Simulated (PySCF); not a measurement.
A geometry optimisation on `CC(C)O[SiH2]Cl`.

Computed with PBE0-D3(BJ)/def2-SVP geometry optimisation, gas phase (PySCF 2.14.0). Start geometry: GFN2-xTB. A driver script takes a list of jobs; this job's settings line and coordinates (Å) are shown.

Input:
```
{"job": {"xc": "PBE0", "basis": "def2-SVP", "d3": "d3bj", "grid": 1, "kind": "geom"}, "charge": 0, "multiplicity": 1}
C     -1.430537     0.875815    -1.004931
C     -0.479718    -0.163620    -0.422152
C     -0.977481    -0.699071     0.915852
O      0.777246     0.446010    -0.242651
Si     2.267775    -0.111150    -0.477665
Cl     3.396337     1.447279     0.048492
H     -2.401320     0.429621    -1.200952
H     -1.024892     1.267152    -1.934379
H     -1.548191     1.698528    -0.304475
H     -0.373337    -0.998501    -1.128440
H     -0.271442    -1.424529     1.313002
H     -1.072194     0.118537     1.626023
H     -1.945251    -1.176984     0.791468
H      2.497240    -0.444997    -1.881866
H      2.581353    -1.256102     0.375107
```

Output:
```
step   0  E = -943.86232686  max force = 0.024488
step   1  E = -943.86582261  max force = 0.014288
step   2  E = -943.86714084  max force = 0.007992
step   3  E = -943.86750136  max force = 0.002721
step   4  E = -943.86756230  max force = 0.001020
step   5  E = -943.86759891  max force = 0.001159
step   6  E = -943.86761993  max force = 0.001007
step   7  E = -943.86765046  max force = 0.002410
step   8  E = -943.86768389  max force = 0.002669
step   9  E = -943.86782620  max force = 0.002620
... (13 lines left out)
step  23  E = -943.87095668  max force = 0.009993
step  24  E = -943.87178501  max force = 0.001183
step  25  E = -943.87167217  max force = 0.003029
step  26  E = -943.87189185  max force = 0.001568
step  27  E = -943.87195602  max force = 0.000826
step  28  E = -943.87199222  max force = 0.000843
step  29  E = -943.87202265  max force = 0.000643
step  30  E = -943.87203863  max force = 0.000466
step  31  E = -943.87205714  max force = 0.000317
step  32  E = -943.87206330  max force = 0.000413
optimisation converged
```

Energies in Eh; «max force» is the largest Cartesian gradient component in Eh/bohr.

**Question.** How much energy does the optimisation release, in kcal/mol?

**Answer.** E(step 0) − E(last step) = 0.009736 Eh, which is 6.1 kcal/mol.

**Question.** Give the first gradient maximum in eV/Å.

**Answer.** With 1 Eh/bohr = 51.422 eV/Å, 1.259 eV/Å.

Summary of the converged run: final energy -943.87206 Eh after 32 steps; dipole 1.54 D.

**Question.** Estimate the wall time. Hardware: one thread of an Arm Neoverse V1, on a shared host.

**Answer.** About 4.2 min.
Labels such as C1 count atoms from 1, the log's own numbers from 0.
